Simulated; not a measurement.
Computed with an electronic-structure code on PBE0-D4/def2-TZVP structures; ΔE is electronic, products minus reactants. CCSD(T)/CBS is the MP2 limit (def2-TZVPP, def2-QZVPP) plus CCSD(T) − MP2 in def2-TZVPP, frozen cores. DFT in def2-TZVPP. For Ga, Se outer-core shells are correlated without core-valence functions, which leaves a few kJ/mol of doubt a bond. Scalar relativity is left out up to krypton. Each species was taken in one conformer, which may not be the lowest.

Reaction (formal exchange of groups at the Se–Ga bond): `[SiH3][Se][GaH2]` + `CC(C)CN` → `NC[Se][SiH3]` + `C[CH](C)[GaH2]`

```tsv
species	RPA@PBE/def2-TZVPP energy (Eh)
`[SiH3][Se][GaH2]`	-4615.97974
`CC(C)CN`	-213.91052
`NC[Se][SiH3]`	-2786.48473
`C[CH](C)[GaH2]`	-2043.34793
```

**Question.** Work out ΔE.

**Answer.** ΔE = (-2786.48473) + (-2043.34793) − (-4615.97974) − (-213.91052) = 0.05760 Eh = +151.2 kJ/mol. CCSD(T)/CBS gives +157.8 kJ/mol.

**Question.** What do rigid-rotor, harmonic-oscillator terms from PBE0-D4/def2-TZVP frequencies (298.15 K, 1 bar) make of the CCSD(T)/CBS value? (Best estimate.)

**Answer.** The calculation gave: ΔZPE = -6.9 kJ/mol, ΔH = +151.8 kJ/mol, ΔS = 9 J/(mol·K), ΔG = +149.2 kJ/mol. Modes under 50 cm⁻¹ make the entropy rough.

Largest T1 diagnostic among the species: 0.012.

From PBE to PBE0 (25 % exact exchange), in def2-TZVPP and without D4, ΔE moves by +8.2 kJ/mol. The D4 term adds −3.0 kJ/mol with B3LYP and −1.3 kJ/mol with PBE0; it sums over pairs of atoms, weighted by their polarisabilities, and B3LYP, whose exchange is more repulsive, gets the larger term.

B3LYP here is the variant with VWN-RPA as its local correlation; programs differ in this.

Wall-clock times of runs on species here (8 to 16 atoms): PBE0-D4/def2-TZVPP single point (4 runs), 2.6 to 3.6 s each; MP2/def2-QZVPP single point (4 runs), 18 to 40 s each; PBE0-D4/def2-TZVP relaxation (4 runs), 24 s to 1.8 min each; PBE0-D4/def2-TZVP vibrational analysis (4 runs), 1.8 to 4.1 min each; CCSD(T)/def2-TZVPP single point (4 runs), 55 s to 16 min each. They ran on 4 threads of Arm Neoverse V2 or Intel Xeon Platinum 8175M (where recorded). Some hosts were shared with other jobs. The program was a development build.
